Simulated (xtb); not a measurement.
Someone meant to run xtb 6.7.1 with GFN2-xTB on Cl3Lu (SMILES [Cl][Lu]([Cl])[Cl]), singlet, geometry from GFN2-xTB (such geometries of metal compounds can be far from the true shape).

Here is a job for xtb.
```
$ xtb mol.xyz --gfn 2 --chrg 0 --uhf 0 --iterations 3 --json

# file mol.xyz
4

Lu     0.11745897     0.35785999     0.22337050
Cl     1.81101761    -0.79670120    -0.87104379
Cl    -0.88627084    -1.35131577     1.43586369
Cl    -1.41531070     0.65342525    -1.49772024
```

Output, abridged:

```
          :  Broyden damping             0.4000000          :
          :  net charge                          0          :
          :  unpaired electrons                  0          :
          ...................................................

 iter      E             dE          RMSdq      gap      omega  full diag
   1      0.7168899  0.716890E+00  0.544E+01    0.88       0.0  T
   2    -12.8588729 -0.135758E+02  0.289E+01   14.05       1.0  T
   3    -13.5467522 -0.687879E+00  0.214E+01   12.24       1.0  T

   *** convergence criteria cannot be satisfied within 3 iterations ***

         #    Occupation            Energy/Eh            Energy/eV
      -------------------------------------------------------------
         1        2.0000           -1.1157574             -30.3613
       ...           ...                  ...                  ...
         6        2.0000           -0.5313766             -14.4595
         7        2.0000           -0.5276711             -14.3587
         8        2.0000           -0.5276711             -14.3587
         9        2.0000           -0.5266064             -14.3297
        10        2.0000           -0.5258343             -14.3087
        11        2.0000           -0.5212365             -14.1836
ERROR STOP

Error termination. Backtrace:
        12        2.0000           -0.5212365             -14.1836 (HOMO)
        13                         -0.0715363              -1.9466 (LUMO)
        14                         -0.0715363              -1.9466
        15                         -0.0708257              -1.9273
        16                         -0.0708257              -1.9273
        17                         -0.0696609              -1.8956
       ...                                ...                  ...
        36                          0.9486005              25.8127
      -------------------------------------------------------------
                  HL-Gap            0.4497002 Eh           12.2370 eV
             Fermi-level           -0.2963864 Eh           -8.0651 eV

########################################################################
[ERROR] Program stopped due to fatal error
-3- Single point calculation terminated
-2- xtb_calculator_singlepoint: Electronic structure method terminated
-1- scf: Self consistent charge iterator did not converge
########################################################################

abnormal termination of xtb
```

### Question
What went wrong, and how is it mended?

### Answer
--iterations 3 is too few SCF cycles. The run doesn't converge: `-1- scf: Self consistent charge iterator did not converge`. Mend: leave the default.
```diff
-$ xtb mol.xyz --gfn 2 --chrg 0 --uhf 0 --iterations 3 --json
+$ xtb mol.xyz --gfn 2 --chrg 0 --uhf 0 --json
```
The mended run converges to -14.81437 Eh.
